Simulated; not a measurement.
The numbers below are computed, except where a source is named.
All-electron atom: Co3+ in [Ne] 3s1 3p6 3d7 (not the ground configuration). Code: a radial shooting solver on a logarithmic mesh with Libxc functionals. Model: scalar-relativistic Kohn-Sham, revPBE, spin-unpolarised, spherical densities, finite nucleus; Fermi nuclear charge, rms radius 3.7875 fm.

Normalised radial functions P(r) = r R(r), r in bohr:

r,2p,3s,3p
0.002365,0.0037,0.0765,0.0014
0.003389,0.0073,0.1058,0.0028
0.004819,0.0141,0.1434,0.0054
0.006908,0.0276,0.1923,0.0105
0.009901,0.0536,0.2509,0.0203
0.01419,0.1025,0.3140,0.0388
0.02034,0.1919,0.3682,0.0726
0.02916,0.3478,0.3874,0.1312
0.04146,0.5949,0.3338,0.2231
0.05942,0.9653,0.1614,0.3576
0.08517,1.4297,-0.1430,0.5147
0.1221,1.8677,-0.4983,0.6270
0.175,2.0528,-0.6817,0.5650
0.2488,1.7932,-0.4292,0.2097
0.3566,1.1389,0.3039,-0.4273
0.5111,0.4711,1.0692,-1.0319
0.7326,0.1088,1.2529,-1.1915
1.05,0.0113,0.8151,-0.8481
1.493,0.0004,0.3066,-0.3811
2.14,0.0000,0.0567,-0.0943
3.068,0.0000,0.0042,-0.0107

2p: eigenvalue -811.58 eV, 0 radial nodes, <r> = 0.225 bohr, 90 % of the charge inside 0.368 bohr. 3s: eigenvalue -142.10 eV, 2 radial nodes at r = 0.0731, 0.313 bohr, <r> = 0.767 bohr, 90 % of the charge inside 1.15 bohr. 3p: eigenvalue -105.04 eV, 1 radial node at r = 0.284 bohr, <r> = 0.803 bohr, 90 % of the charge inside 1.23 bohr.

Time and hardware: the calculation behind this took 0.08 s on one thread (processor not recorded).
